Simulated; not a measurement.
Er I, configuration [Xe] 4f12 6s2. Calculated with a radial shooting solver on a logarithmic mesh with Libxc functionals: scalar-relativistic Kohn-Sham, PBE, spin-polarised, spherical densities, finite nucleus; open shells are filled with parallel spins first (spin-orbit coupling, left out, can overturn this in heavy ions); Fermi nuclear charge, rms radius 5.2516 fm.

X-ray form factor f0, the Fourier transform of the density (f0(0) = 68):

sin(theta)/lambda (1/angstrom),f0 (electrons)
0.05,66.729
0.1,63.841
0.15,60.514
0.2,57.082
0.25,53.607
0.3,50.195
0.4,43.965
0.5,38.739
0.6,34.376
0.8,27.508
1,22.578
1.25,18.572
1.5,16.070
2,12.568

Timing: the calculation behind this took 0.67 s (wall time) on one thread (processor not recorded).
